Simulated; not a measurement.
Coulomb parameter of the 6d shell of neutral hassium in the model configuration [Rn] 5f14 6d6.5 7s1.5, as a second difference U = [E(n + 0.5) + E(n - 0.5) - 2 E(n)] / (0.5)^2 with all orbitals relaxed. "Bare": the charge of the atom changes with n. "Screened": the 7s shell takes up the change at fixed total charge, which measures U(6d,6d) + U(7s,7s) - 2 U(6d,7s). Method: Dirac Kohn-Sham, PBE, spin-unpolarised, spherical densities, finite nucleus; open shells are shared between the two j in proportion to 2j + 1; Fermi nuclear charge, rms radius 5.97 fm (estimated from 0.836 A^(1/3) + 0.57 fm); computed with a radial shooting solver on a logarithmic mesh with Libxc functionals.

case                   configuration  E - E(n) (eV)
start          [Rn] 5f14 6d6.5 7s1.5          0.000
bare +0.5        [Rn] 5f14 6d7 7s1.5         -1.493
bare -0.5        [Rn] 5f14 6d6 7s1.5          3.467
screened +0.5      [Rn] 5f14 6d7 7s1          1.354
screened -0.5      [Rn] 5f14 6d6 7s2         -1.276

U(bare) = 7.894 eV, U(screened by 7s) = 0.313 eV. The step up makes a negative ion, whose loosely bound charge lowers the bare value.

Run times: 5 timed runs behind this took 0.33 to 0.56 s of wall time each (median 0.33 s), on one thread (processor not recorded).
